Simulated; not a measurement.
One change: `C=C(F)S` becomes `C=C(F)BC`.

PBE0-D4/def2-TZVP geometries, multiplicity 1. Each molecule was computed in one conformer, which needn't be the lowest.

```tsv
property	`C=C(F)S`
zero-point energy (PBE0-D4/def2-TZVP) / kJ/mol	114.7
HOMO energy (ωB97M-V/def2-TZVPP) / eV	-9.00
HOMO–LUMO gap (ωB97M-V/def2-TZVPP) / eV	10.91
size of the dipole moment (ωB97M-V/def2-TZVPP) / D	1.83
LUMO energy (PBE0/def2-TZVPP) / eV	-0.05
HOMO–LUMO gap (PBE/def2-TZVPP) / eV	4.65
```

Q: Give the same properties after the change, and the shifts. (An estimate is asked.)

A: Computed: 
```csv
property,`C=C(F)BC`,shift
zero-point energy (PBE0-D4/def2-TZVP) / kJ/mol,219.6,104.9
HOMO energy (ωB97M-V/def2-TZVPP) / eV,-10.17,-1.17
HOMO–LUMO gap (ωB97M-V/def2-TZVPP) / eV,10.22,-0.69
size of the dipole moment (ωB97M-V/def2-TZVPP) / D,2.01,0.18
LUMO energy (PBE0/def2-TZVPP) / eV,-1.98,-1.93
HOMO–LUMO gap (PBE/def2-TZVPP) / eV,3.82,-0.83
```

With PBE0 the HOMO falls by 1.09 eV and the LUMO falls by 1.93 eV, so the gap narrows by about 0.84 eV. PBE moves the HOMO by -1.05 eV and ωB97M-V by -1.17 eV. The zero-point energy changes by 104.9 kJ/mol with +12 modes. Dipoles are sizes alone; their direction can turn.

Positive LUMOs are unbound, so they and the gaps depend on the basis.

Wall-clock times of runs on species here (7 to 11 atoms): PBE0-D4/def2-TZVPP single point (2 runs), 1.1 to 2.4 s each; PBE0-D4/def2-TZVP vibrational analysis (2 runs), 59 to 66 s each. They ran on 2 to 4 threads of Arm Neoverse V2 or Intel Xeon 6975P-C. The hosts were shared, so the times are rough. The program was a development build.
